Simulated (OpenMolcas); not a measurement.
## Rn V: effect of the active space

```
Program             : OpenMolcas
Method              : SS-CASPT2, IPEA 0.25 Eh, imaginary shift 0.1 Eh
Basis               : ANO-RCC-VDZP
Scalar Hamiltonian  : DKH2, point nucleus
Spin-orbit coupling : state interaction with AMFI integrals over the reference wave functions, term energies averaged over their components
```

A. 2 electrons in 3 orbitals (6p); 2S+1 = 3 even, 3 roots; 2S+1 = 1 even, 6 roots; closed shells correlated: 5d 6s; CASPT2 step about 0.9 core-seconds
B. 4 electrons in 4 orbitals (6s 6p); 2S+1 = 3 even, 6 roots; 2S+1 = 1 even, 11 roots; 2S+1 = 5 odd, 1 root; 2S+1 = 3 odd, 9 roots; 2S+1 = 1 odd, 8 roots; closed shells correlated: 5d; CASPT2 step roughly 3 core-seconds

Energies in cm⁻¹ above 6s² 6p² ³P₀.

```csv
Level,A,B
6s² 6p² ³P₀,0.0,0.0
6s² 6p² ³P₁,34290,34040
6s² 6p² ¹D₂ [55 %],40670,40180
6s² 6p² ³P₂ [55 %],79660,78840
6s² 6p² ¹S₀,94140,94420
```

Between A and B the level of the table that moves most is 6s² 6p² ³P₂ [55 %], by 810 cm-1 (lowest in B, highest in A). Moves below CASPT2's spread within the term are not significant.

CASPT2 breaks the degeneracy within a term, and the mean is taken; among the terms shown or strongly mixed into the levels shown the widest spread is 230 cm-1 (6s² 6p² ¹D, B). Over all roots computed the reference weight is 0.84 to 0.95 in B; the roots of lowest weight are the least certain, and an intruder state may touch them. Spin-orbit splittings of 6p shells tend to come out small when the coupling is added on scalar orbitals. The basis is small and was not contracted for so high a charge. With the s shell closed, the reference lacks s² → p² mixing (holds for A). Only configurations of the active space appear. The table leaves out levels that lie high or whose names do not pair safely across all columns.

A share in square brackets marks a mixed level and gives the weight of the term that names it, the lowest over the columns.
